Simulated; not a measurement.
Results of a calculation; reference values are marked as such.
Species: S. Configuration: [Ne] 3s2 3p4. Code: a radial shooting solver on a logarithmic mesh with Libxc functionals. Model: scalar-relativistic Kohn-Sham, revPBE, spin-polarised, spherical densities, finite nucleus; open shells are filled with parallel spins first; Fermi nuclear charge, rms radius 3.2611 fm.

Local quantities along the radius. ELF = 1/(1 + alpha^2) is the electron localisation function; alpha = (tau - tau_W)/tau_unif compares the Pauli kinetic energy density with that of the uniform gas (summed over spins). tau is taken from the large components.

```
   r/bohr * ELF (the largest magnitude, 1, reaches the edge; | marks zero)
 0.006613 |                                                      *
 0.008407 |                                                      *
  0.01077 |                                                      *
  0.01381 |                                                      *
  0.01769 |                                                      *
  0.02267 |                                                      *
  0.02905 |                                                      *
  0.03723 |                                                      *
  0.04733 |                                                      *
  0.06065 |                                                     *
  0.07772 |                                                   *
  0.09959 |                                        *
   0.1276 |                    *
   0.1635 |           *
   0.2096 |                  *
   0.2664 |                                   *
   0.3414 |                                             *
   0.4375 |                                              *
   0.5606 |                                         *
   0.7184 |                *
   0.9206 |    *
     1.18 |                      *
      1.5 |                                             *
    1.922 |                                              *
    2.463 |                                          *
    3.156 |                             *
    4.044 |          *
    5.183 | *
    6.641 *
```

On this mesh the ELF has minima near r = 0.16, 0.92 bohr, which separate the shells, and maxima near 0.44 (0.86), 1.7 (0.87).

Self-consistent cycle (total energy in hartree, residual of the potential): 1: -399.102157, 1e+00; 2: -399.146868, 9e-01; 3: -399.178761, 3e-02; 4: -399.179116, 1e-02; 5: -399.179110, 3e-03; 6: -399.179109, 1e-03; 7: -399.179110, 5e-05; 8: -399.179110, 3e-06; 9: -399.179110, 2e-06; 10: -399.179110, 1e-06; 11: -399.179110, 1e-06; 12: -399.179110, 2e-07; 13: -399.179110, 1e-07; 14: -399.179110, 2e-07; 15: -399.179110, 1e-08; 16: -399.179110, 4e-09; 17: -399.179110, 3e-09.

Cost: the run behind this took 0.15 s of wall time on one thread (processor not recorded).
